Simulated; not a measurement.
Values are calculated unless marked as measured or tabulated.
All-electron atom: Pu37+ in [Kr] 4d10 4f11. Code: a radial shooting solver on a logarithmic mesh with Libxc functionals. Model: scalar-relativistic Kohn-Sham, BLYP, spin-polarised, spherical densities, finite nucleus; open shells are filled with parallel spins first (spin-orbit coupling, left out, can overturn this in heavy ions); Fermi nuclear charge, rms radius 5.8948 fm.

Unscreened Slater integrals over Kohn-Sham orbitals (cm^-1). They are taken over the spin-up orbitals.

F0(4f,4f): 630900
F2(4f,4f): 332970
F4(4f,4f): 216950
F6(4f,4f): 158610
F0(4f,4d): 607150
F2(4f,4d): 303210
F4(4f,4d): 197010
G1(4f,4d): 320280
G3(4f,4d): 217780
G5(4f,4d): 159040
F0(4f,4p): 613180
F2(4f,4p): 310680
G2(4f,4p): 253580
G4(4f,4p): 183990
F0(4d,4d): 595130
F2(4d,4d): 303820
F4(4d,4d): 206060
F0(4d,4p): 600040
F2(4d,4p): 308170
G1(4d,4p): 386520
G3(4d,4p): 246020
F0(4p,4p): 606460
F2(4p,4p): 316310

Derived for the open shells (J is the average intra-shell exchange parameter used in DFT+U). 4f: F4/F2 = 0.652, F6/F2 = 0.476, J = (286 F2 + 195 F4 + 250 F6)/6435 = 27530 cm^-1.

The run behind this took 0.23 s of wall time on one thread (processor not recorded).
